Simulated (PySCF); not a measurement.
How PBE and B3LYP compare on the dipole moment of molecules with a metal or metalloid centre.

Values in D, from PySCF. Where two bases are given, the first is that of PBE. B3LYP is a level with its own limits.

| system | basis | PBE | B3LYP | PBE − B3LYP |
|---|---|---|---|---|
| [OH][Al]([OH])[NH][Si](O)(O)O singlet | def2-TZVP | 1.77 | 1.82 | -0.05 |
| B(Cl)2(SiH3) singlet | def2-TZVP | 0.29 | 0.41 | -0.11 |
| Al(Me)2(SMe) singlet | def2-TZVP | 1.60 | 1.63 | -0.03 |
| C[Si](C)(O)[CH2][Al]([OH])[OH] singlet | def2-SVP | 2.52 | 2.63 | -0.11 |
| Ge(F)(Br)(Et)2 singlet | def2-SVP | 3.19 | 3.33 | -0.14 |
| Sn(H)2(Vi)2 singlet | def2-TZVP | 0.66 | 0.63 | 0.03 |
| C[SiH2]C#C[SiH2]F singlet | def2-TZVP | 1.55 | 1.57 | -0.01 |
| Sn(Cl)(Br)(Me)2 singlet | def2-TZVP | 3.74 | 3.84 | -0.10 |
| B(Cl)(Me)(Vi) singlet | def2-TZVP | 1.93 | 2.02 | -0.10 |
| Bi(H)(SiH3)2 singlet | def2-TZVP | 0.90 | 0.90 | 0.00 |
| Si(All)(H)(Me)2 singlet | def2-SVP | 0.70 | 0.63 | 0.07 |
| Si(F)(I)(OH)2 singlet | def2-TZVP | 2.27 | 2.36 | -0.09 |
| F[SiH2]C[CH2][GeH3] singlet | def2-TZVP | 1.64 | 1.68 | -0.04 |
| N[SiH2]N[SiH](F)F singlet | def2-TZVP | 3.23 | 3.29 | -0.06 |
| Ge(Me)2(Vi)(OMe) singlet | def2-SVP | 1.32 | 1.43 | -0.11 |
| Si(Me)2(Et)(Vi) singlet | def2-SVP | 0.21 | 0.16 | 0.06 |
| Mg(F)(OH) singlet | def2-TZVP | 2.06 | 2.12 | -0.06 |
| Si(H)(OMe)2(SMe) singlet | def2-SVP | 0.52 | 0.51 | 0.01 |
| Al(H)(OH)(SH) singlet | def2-TZVP | 1.80 | 1.87 | -0.07 |
| B(H)(Me)(SH) singlet | def2-TZVP | 0.47 | 0.54 | -0.08 |
| B(H)(Cl)(Me) singlet | def2-TZVP | 1.30 | 1.35 | -0.05 |
| C[Si](C)(O)O[SiH2]OB(O)O singlet | def2-SVP | 0.61 | 0.60 | 0.01 |
| B(H)(OH)(OEt) singlet | def2-TZVP | 1.21 | 1.21 | 0.00 |
| Zn(Me)(SeH) singlet | def2-TZVP | 1.63 | 1.66 | -0.03 |

The mean difference from B3LYP is -0.04 D (median -0.05) and the mean absolute one 0.06 D (median 0.06); PBE lies above in 7 and below in 17 of 24 cases. It is closest for B(H)(OH)(OEt) singlet (0.00), Bi(H)(SiH3)2 singlet (0.00), C[Si](C)(O)O[SiH2]OB(O)O singlet (0.01) and furthest off for Ge(F)(Br)(Et)2 singlet (-0.14), B(Cl)2(SiH3) singlet (-0.11), C[Si](C)(O)[CH2][Al]([OH])[OH] singlet (-0.11).
